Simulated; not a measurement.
Results of a calculation; reference values are marked as such.
Problem. Species: Rf7+. Configuration: [Xe] 4f14 5d10 5f13 6p6 (not the ground configuration). Level of theory: scalar-relativistic Kohn-Sham, PBEsol, spin-polarised, spherical densities, finite nucleus; open shells are filled with parallel spins first (spin-orbit coupling, left out, can overturn this in heavy ions); Fermi nuclear charge, rms radius 5.95 fm (estimated from 0.836 A^(1/3) + 0.57 fm) (a radial shooting solver on a logarithmic mesh with Libxc functionals). Some entries of the table are withheld. Estimate them.

orbital  occ.  eigenvalue (hartree)  <r^2> (bohr^2)  r(max) (bohr)
1s down     1             -5795.297       0.0001812       0.006355
1s up       1             -5795.297       0.0001812       0.006355
2s up       1             -1141.826        0.002661        0.03948
2s down     1             -1141.826        0.002661        0.03948
2p up       3             -900.7167        0.002577        0.03521
2p down     3             -900.7163        0.002577        0.03521
3s up       1             -301.9312         0.01714         0.1130
3s down     1             -301.9241         0.01714         0.1130
3p up       3             -236.7729         0.01950         0.1191
3p down     3             -236.7653         0.01950         0.1191
3d up       5             -190.7140         0.01646        0.09804
3d down     5             -190.7078         0.01645        0.09803
4s up       1             -84.93847         0.07720         0.2503
4s down     1             -84.93374         0.07720         0.2503
4p up       3             -63.77040         0.09389         0.2740
4p down     3             -63.76632         0.09389         0.2740
4d up       5             -46.21852          0.1013         0.2764
4d down     5             -46.21393          0.1013         0.2764
4f up       7             -28.93098         0.09403         0.2349
4f down     7             -28.92404         0.09402         0.2349
5s up       1             -22.90973          0.3080         0.5049
5s down     1             -22.88990          0.3078         0.5048
5p up       3             -16.01913          0.4023         0.5692
5p down     3             -15.99477          0.4021         0.5691
5d up       5              -9.86465          0.5307         0.6310
5d down     5              -9.83784          0.5306         0.6308
6s up       0              -6.27559           1.344          1.030
6s down     0              -6.25441           1.347          1.031
6p up       3              -4.47395           1.956          1.228
6p down     3              -4.45905           1.963          1.230
5f up       7              -4.18464             (1)         0.7325
5f down     6              -4.15871             (2)         0.7324
6d up       0              -2.87937           3.201          1.541
6d down     0              -2.87117           3.214          1.544
7p up       0              -2.04758           7.543          2.551
7p down     0              -2.04428           7.564          2.555
6f up       0                   (3)             (4)          2.308
6f down     0                   (5)             (6)          2.314

Solution. 
(1) 5f up <r^2> (bohr^2): 0.9000
(2) 5f down <r^2> (bohr^2): 0.9029
(3) 6f up eigenvalue (hartree): -1.64226
(4) 6f up <r^2> (bohr^2): 7.029
(5) 6f down eigenvalue (hartree): -1.63930
(6) 6f down <r^2> (bohr^2): 7.059

The calculation behind this took 0.43 s on one thread (processor not recorded).
